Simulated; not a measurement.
`BNCS`, relaxed with RKS PBE0-D4/def2-TZVP from a PBE-D4/def2-SVP geometry. The force threshold is 0.005 eV/Å; the program also tests the step.

Total charge 0; spin multiplicity 1.

Start:

```xyz
10

B    -0.224    0.835   -1.505
N     0.187    0.566   -0.194
C    -0.379   -0.408    0.706
S     0.668   -1.895    1.037
H    -1.173    0.221   -1.956
H     0.373    1.681   -2.143
H     0.997    1.061    0.190
H    -1.305   -0.813    0.253
H    -0.647    0.044    1.683
H     1.503   -1.292    1.930
```

| step | energy (eV) | largest force (eV/Å) | largest move (Å) |
| --- | --- | --- | --- |
| 1 | -14130.9061 | 0.655 | 0.000 |
| 2 | -14130.9454 | 0.265 | 0.025 |
| 3 | -14130.9502 | 0.061 | 0.018 |
| 4 | -14130.9505 | 0.034 | 0.007 |
| 5 | -14130.9506 | 0.015 | 0.008 |
| 6 | -14130.9507 | 0.023 | 0.013 |
| 7 | -14130.9507 | 0.022 | 0.010 |
| 8 | -14130.9508 | 0.010 | 0.014 |
| 9 | -14130.9508 | 0.006 | 0.003 |
| 10 | -14130.9508 | 0.002 | 0.001 |

End:

```xyz
10

B    -0.235    0.841   -1.487
N     0.204    0.552   -0.204
C    -0.367   -0.415    0.688
S     0.682   -1.860    1.040
H    -1.190    0.256   -1.912
H     0.347    1.668   -2.123
H     1.020    1.016    0.164
H    -1.268   -0.820    0.227
H    -0.649    0.035    1.642
H     1.457   -1.273    1.966
```

Hardware: 2 threads of an Intel Xeon Platinum 8375C on a shared host. Wall time 46 s, peak host memory 0.39 GiB.
